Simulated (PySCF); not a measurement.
NICS in isomers of C7H13N3.

Definitions: NICS(0) = −σiso at the ring centroid; NICS(1) = −σiso and NICS(1)zz = −σzz at ±1 Å along the ring normal z. Level: GIAO PBE0/pcSseg-1 (PySCF, non-relativistic, gas phase) on the GFN2-xTB geometries, one conformer each. Atom numbers follow the mapped SMILES.

Question: Order these rings by mean NICS(1)zz, lowest (most negative) first (ppm).
A. ring N6–N7–C8–C9–N10 in `[CH3:1][C:2]([CH3:3])([CH3:4])[CH2:5][n:6]1[n:7][cH:8][cH:9][n:10]1`
B. ring C2–N3–N4–C5–N6 in `[CH3:1][c:2]1[n:3][n:4][cH:5][n:6]1[C:7]([CH3:8])([CH3:9])[CH3:10]`
C. ring N5–C6–C7–N9–N10 in `[CH3:1][CH2:2][CH2:3][CH2:4][n:5]1[cH:6][c:7]([CH3:8])[n:9][n:10]1`

Answer: A (-34.7), C (-32.0), B (-28.6).

```tsv
SMILES	ring	NICS(0)	NICS(1)	NICS(1)zz	HOMA	rms pucker (Å)	ring atoms with four or more neighbours
CC(C)(C)Cn1nccn1	5-membered ring with 3 N; formal bonds all aromatic	-13.8	-13.5	-34.7	0.99	0.00	0
CCCCn1cc(C)nn1	5-membered ring with 3 N; formal bonds all aromatic	-12.0	-12.7	-32.0	0.95	0.00	0
Cc1nncn1C(C)(C)C	5-membered ring with 3 N; formal bonds all aromatic	-10.9	-11.1	-28.6	0.87	0.00	0
```

NICS(0) gives the same order. The isotropic NICS(1) gives the same order. HOMA uses Krygowski's 1993 parameters. NICS(1) and NICS(1)zz are means over the two faces.

Cost: 3 timed runs behind this (PBE0/pcSseg-1 NMR shielding; inputs of 23 atoms) took 33 to 61 s of wall time each, on one thread (processor not recorded).
